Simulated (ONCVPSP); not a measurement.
## Building the ONCV potential for molybdenum (Mo) (PBE, scalar-relativistic).

Input for ONCVPSP 4.0.1:

```
# ATOM AND REFERENCE CONFIGURATION
# atsym  z   nc   nv     iexc    psfile
  Mo 42.00    6    3        4      upf
#
#   n    l    f
    1    0    2.00
    2    0    2.00
    2    1    6.00
    3    0    2.00
    3    1    6.00
    3    2   10.00
    4    0    2.00
    4    1    6.00
    4    2    6.00
#
# PSEUDOPOTENTIAL AND OPTIMIZATION
# lmax
    3
#
#   l,   rc,      ep,       ncon, nbas, qcut
    0    1.40    0.00    4    8    9.00
    1    1.90    0.00    3    6    8.80
    2    2.05    0.00    3    8    7.80
    3    1.85    0.27    4    7    6.40
#
# LOCAL POTENTIAL
# lloc, lpopt,  rc(5),   dvloc0
    4    4    0.90    1.00
#
# VANDERBILT-KLEINMAN-BYLANDER PROJECTORs
# l, nproj, debl
    0    2    3.00
    1    2    2.80
    2    2    2.80
    3    2    3.80
#
# MODEL CORE CHARGE
# icmod, fcfact, rcfact
    2    0.25    1.05
#
# LOG DERIVATIVE ANALYSIS
# epsh1, epsh2, depsh
   -4.00    5.00    0.02
#
# OUTPUT GRID
# rlmax, drl
    6.00    0.01
#
# TEST CONFIGURATIONS
# ncnf
    4
# nvcnf
#   n    l    f
    4
    4    0    2.00
    4    1    6.00
    4    2    5.00
    5    0    1.00
#
    3
    4    0    2.00
    4    1    6.00
    4    2    5.00
#
    3
    4    0    2.00
    4    1    6.00
    4    2    4.00
#
    4
    4    0    2.00
    4    1    6.00
    4    2    4.00
    5    0    2.00
#
```

Command:

```bash
oncvpsp.x < Mo.dat > Mo.out
```

The program printed (shortened: citation, most of the input echo, consistency checks and plot data are left out):

```
ONCVPSP  (Optimized Norm-Conservinng Vanderbilt PSeudopotential)
scalar-relativistic version 4.0.1

#   n    l    f        energy (Ha)
    1    0    2.00    -7.2839309E+02
    2    0    2.00    -1.0280163E+02
    2    1    6.00    -9.1892541E+01
    3    0    2.00    -1.7430113E+01
    3    1    6.00    -1.3854788E+01
    3    2   10.00    -8.0382453E+00
    4    0    2.00    -2.2860958E+00
    4    1    6.00    -1.3395063E+00
    4    2    6.00    -8.4829782E-02

Reference configufation results
  iterations    31
  all-electron total energy (Ha)   -4.04859131D+03

Begin loop to  construct optimized pseudo wave functions
and semi-local pseudopoentials for all angular momenta

   Wellstate for l =  0  n =  6
     eigenvalue =   0.7139
     asymptotic potential =   1.2139
     half-point radius =  4.9545

Calculating optimized projector #   1

 for l=   0

    Fraction of norm inside rc  0.795946
    Optimizing pswf for qcut=   8.99 a_B^-1,  ecut=  40.39 Ha
    Residual kinetic energy error=  1.27D-06 Ha
 ERROR pspot:  first pseudo wave function has node,          program will stop
 ERROR pspot: try changing psp parameters for this l
```

The run stopped because the optimised pseudo-wave of the first projector has a node, so the radial equation cannot be inverted for a potential.

The run took about 0.3 s on one core of a shared server CPU.
